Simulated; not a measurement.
Calculated with an electronic-structure code (gas phase, PBE0-D4/def2-TZVP geometries, no zero-point term in ΔE). CCSD(T)/CBS is the MP2 limit (def2-TZVPP, def2-QZVPP) plus CCSD(T) − MP2 in def2-TZVPP, frozen cores. DFT in def2-TZVPP. For Ge, Se outer-core shells are correlated without core-valence functions, which leaves a few kJ/mol of doubt a bond. Scalar relativity is left out up to krypton. One conformer a species, not always the lowest.

`N[SiH2][CH2][GeH3]` + `S=C[SiH2][SeH]` → `N[SiH2][SiH2][SeH]` + `S=C[CH2][GeH3]`  (redistribution)

```json
{"level": "PBE", "ΔE (kJ/mol)": "-2.3"}
{"level": "CCSD/def2-TZVPP", "ΔE (kJ/mol)": "18.9"}
```

(1) What does CCSD(T)/CBS give? (Estimate.)

Largest T1 diagnostic among the species: 0.015.

Results:

(1) The program gave: +18.0 kJ/mol. The listed levels differ from it by -20.3, 0.9 kJ/mol.

From PBE to PBE0 (25 % exact exchange), in def2-TZVPP and without D4, ΔE moves by +3.8 kJ/mol.

CCSD(T)/CBS has its own doubt, a few kJ/mol and more with outer-core shells, so smaller differences from it don't rank the levels.

Wall times of runs on species here (8 to 13 atoms): PBE0-D4/def2-TZVPP single point (4 runs), 3.2 to 5.5 s each; CCSD(T)/def2-TZVPP single point (4 runs), 98 s to 3.9 min each. They ran on 4 threads of various Arm Neoverse processors. The hosts were shared, and the program was a development build.
